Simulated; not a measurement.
Rn3+, 83 electrons, occupied as [Xe] 4f14 5d9 6s2 6p4 (not the ground configuration). All-electron calculation, scalar-relativistic Kohn-Sham, TASK exchange with Perdew-Wang LDA correlation, spin-polarised, spherical densities, finite nucleus; open shells are filled with parallel spins first (spin-orbit coupling, left out, can overturn this in heavy ions); meta-GGA in the generalised Kohn-Sham scheme; Fermi nuclear charge, rms radius 5.6915 fm. Program: a radial shooting solver on a logarithmic mesh with Libxc functionals.

Normalised radial functions P(r) = r R(r), r in bohr:

| r | 5p down | 6s down |
|---|---|---|
| 0.002217 | 0.0138 | 0.0828 |
| 0.002981 | 0.0222 | 0.0957 |
| 0.004008 | 0.0354 | 0.1069 |
| 0.005388 | 0.0558 | 0.1133 |
| 0.007245 | 0.0866 | 0.1107 |
| 0.00974 | 0.1308 | 0.0934 |
| 0.0131 | 0.1902 | 0.0559 |
| 0.01761 | 0.2612 | -0.0042 |
| 0.02367 | 0.3293 | -0.0802 |
| 0.03182 | 0.3617 | -0.1495 |
| 0.04279 | 0.3074 | -0.1710 |
| 0.05753 | 0.1198 | -0.1017 |
| 0.07734 | -0.1855 | 0.0593 |
| 0.104 | -0.4600 | 0.2185 |
| 0.1398 | -0.4425 | 0.2079 |
| 0.188 | 0.0071 | -0.0443 |
| 0.2527 | 0.5895 | -0.3174 |
| 0.3398 | 0.6613 | -0.2359 |
| 0.4568 | -0.0472 | 0.2154 |
| 0.6142 | -0.9598 | 0.5075 |
| 0.8257 | -1.2814 | 0.1892 |
| 1.11 | -0.9080 | -0.4919 |
| 1.493 | -0.3834 | -0.8914 |
| 2.007 | -0.0962 | -0.7685 |
| 2.698 | -0.0137 | -0.3951 |
| 3.627 | -0.0009 | -0.1152 |
| 4.877 | 0.0000 | -0.0160 |
| 6.557 | 0.0000 | -0.0009 |

5p down: eigenvalue -169.60 eV, 3 radial nodes at r = 0.0652, 0.187, 0.450 bohr, <r> = 0.867 bohr, 90 % of the charge inside 1.24 bohr. 6s down: eigenvalue -54.067 eV, 5 radial nodes at r = 0.0173, 0.0702, 0.180, 0.402, 0.900 bohr, <r> = 1.75 bohr, 90 % of the charge inside 2.50 bohr.

The calculation behind this took 0.33 s of wall time on one thread (processor not recorded).
